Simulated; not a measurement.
Species: U27+. Configuration: [Kr] 4d10 4f14 5s2 5p3 (the NIST ground configuration).

All-electron calculation, Dirac Kohn-Sham, LDA (Slater exchange, Perdew-Wang correlation), spin-unpolarised, spherical densities, finite nucleus; open shells fill j = l - 1/2 first; Fermi nuclear charge, rms radius 5.8571 fm. Program: a radial shooting solver on a logarithmic mesh with Libxc functionals.

Energy parts (eV):
part                       energy
total                  -755123.93
kinetic                 924740.11
electron-nucleus      -1901549.23
Hartree                 233553.15
exchange-correlation    -11867.95

Orbitals (lengths in bohr, moments of r in powers of bohr; r(max) is where P^2 peaks):
orbital  occ.  eigenvalue (eV)       <r^4>    r(max)
1s1/2       2        -116289.8   1.968e-07  0.008138
2s1/2       2        -22308.25  0.00002666   0.04860
2p1/2       2        -21568.20  0.00001520   0.03464
2p3/2       4        -17743.47  0.00002868   0.04358
3s1/2       2        -6153.108   0.0009450    0.1371
3p1/2       2        -5810.944   0.0007987    0.1268
3p3/2       4        -4927.649    0.001267    0.1445
3d3/2       4        -4375.858   0.0008000    0.1110
3d5/2       6        -4196.054   0.0009132    0.1157
4s1/2       2        -2070.698     0.01874    0.3042
4p1/2       2        -1915.135     0.01893    0.2998
4p3/2       4        -1680.822     0.02849    0.3338
4d3/2       4        -1429.995     0.02916    0.3209
4d5/2       6        -1386.291     0.03255    0.3306
4f5/2       6        -1056.512     0.03157    0.2791
4f7/2       8        -1044.814     0.03318    0.2833
5s1/2       2        -936.8008      0.2546    0.6119
5p1/2       2        -871.3504      0.2827    0.6237
5p3/2       1        -801.0675      0.3876    0.6815
5d3/2       0        -697.8784      0.4792    0.7093
5d5/2       0        -684.8933      0.5175    0.7252
6s1/2       0        -539.0278       1.955     1.077

The highest occupied level is 5p3/2 at -801.07 eV. The electron density at the nucleus is 6.11e+06 e/bohr^3. The density falls to 0.001 e/bohr^3 at r = 1.46 bohr. For comparison, the ionisation energy in NIST's Atomic Spectra Database is 840 eV (theoretical). In exact Kohn-Sham theory the highest level is minus the ionisation energy; the functional's error, spin-orbit coupling or QED terms that a run lacks, the filling of open shells and the uncertainty of a tabulated value can all part the two.

Beside tabulated values, note that spin-unpolarised runs miss the spin-polarisation part of the exchange energy of open shells.

Run time: the calculation behind this took 0.14 s of wall time on one thread (processor not recorded).
